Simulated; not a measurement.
`C=C([SiH3])S` + `OB(F)F` → `FB(F)O[SiH3]` + `C=CS`  (ligand exchange at the Si–C bond)

Calculated with an electronic-structure code (gas phase, PBE0-D4/def2-TZVP geometries, no zero-point term in ΔE). CBS: MP2 limit from def2 TZ/QZ plus the TZ coupled-cluster correction, frozen cores. This one scheme is used for every species. DFT in def2-TZVPP. HSE06 is defined as in plane-wave codes. Each species was taken in one conformer, which may not be the lowest.

```json
{"level": "LDA (SPW92)", "ΔE (kJ/mol)": "-69.3", "difference from CCSD(T)/CBS": "14.6"}
{"level": "BLYP-D4", "ΔE (kJ/mol)": "-81.2", "difference from CCSD(T)/CBS": "2.7"}
{"level": "r2SCAN-D4", "ΔE (kJ/mol)": "-82.9", "difference from CCSD(T)/CBS": "1.0"}
{"level": "B97M-V", "ΔE (kJ/mol)": "-86.1", "difference from CCSD(T)/CBS": "-2.2"}
{"level": "r2SCANh-D4", "ΔE (kJ/mol)": "-83.7", "difference from CCSD(T)/CBS": "0.2"}
{"level": "HSE06-D4", "ΔE (kJ/mol)": "-75.5", "difference from CCSD(T)/CBS": "8.4"}
{"level": "B2PLYP", "ΔE (kJ/mol)": "-89.3", "difference from CCSD(T)/CBS": "-5.4"}
{"level": "BLYP", "ΔE (kJ/mol)": "-89.2", "difference from CCSD(T)/CBS": "-5.3"}
{"level": "CAM-B3LYP", "ΔE (kJ/mol)": "-94.6", "difference from CCSD(T)/CBS": "-10.7"}
{"level": "RPA@PBE/def2-TZVPP", "ΔE (kJ/mol)": "-83.6", "difference from CCSD(T)/CBS": "0.3"}
{"level": "MP2/def2-TZVPP", "ΔE (kJ/mol)": "-81.3", "difference from CCSD(T)/CBS": "2.6"}
{"level": "HF/def2-QZVPP", "ΔE (kJ/mol)": "-112.0", "difference from CCSD(T)/CBS": "-28.1"}
{"level": "SCS-MP2/def2-QZVPP", "ΔE (kJ/mol)": "-88.5", "difference from CCSD(T)/CBS": "-4.6"}
{"level": "HF/CBS(def2)", "ΔE (kJ/mol)": "-112.3", "difference from CCSD(T)/CBS": "-28.4"}
{"level": "MP2/CBS(def2)", "ΔE (kJ/mol)": "-81.9", "difference from CCSD(T)/CBS": "2.0"}
{"level": "CCSD/CBS(def2)", "ΔE (kJ/mol)": "-88.6", "difference from CCSD(T)/CBS": "-4.7"}
{"level": "CCSD(T)/CBS", "ΔE (kJ/mol)": "-83.9", "difference from CCSD(T)/CBS": "0"}
```

Largest T1 diagnostic among the species: 0.012.

Leaving LDA and LC-ωPBE aside and taking each functional with its dispersion term where it has one, the values, not all of them listed here, spread over 25.9 kJ/mol, from BHLYP-D4 to revPBE-D4. LDA lies +4.6 kJ/mol from PBE without D4. From BLYP to BHLYP (50 % exact exchange), in def2-TZVPP and without D4, ΔE moves by −9.8 kJ/mol. In def2-TZVPP, CCSD(T) changes the Hartree–Fock value by +26.9 kJ/mol (the triples alone add +4.7 kJ/mol) and MP2 changes it by +28.8 kJ/mol.

CCSD(T)/CBS has its own doubt, a few kJ/mol and more with outer-core shells, so smaller differences from it don't rank the levels.

Wall-clock times of runs on species here (5 to 10 atoms): LC-wPBE/def2-TZVPP single point (3 runs), 0.7 to 3.6 s each on 2 to 4 threads; PBE-D4/def2-TZVPP single point (4 runs), 0.7 to 3.5 s each on 2 to 4 threads; r2SCANh-D4/def2-TZVPP single point (4 runs), 1.2 to 7.5 s each on 2 to 4 threads; HSE06-D4/def2-TZVPP single point, 2.1 s on 2 threads; MP2/def2-QZVPP single point (2 runs), 12 to 37 s each on 2 threads; CCSD(T)/def2-QZVPP single point (2 runs), 68 s to 5.6 min each on 4 threads. They ran on various Arm Neoverse and Intel Xeon processors (where recorded). Some hosts were shared, so the times are rough. The program was a development build.
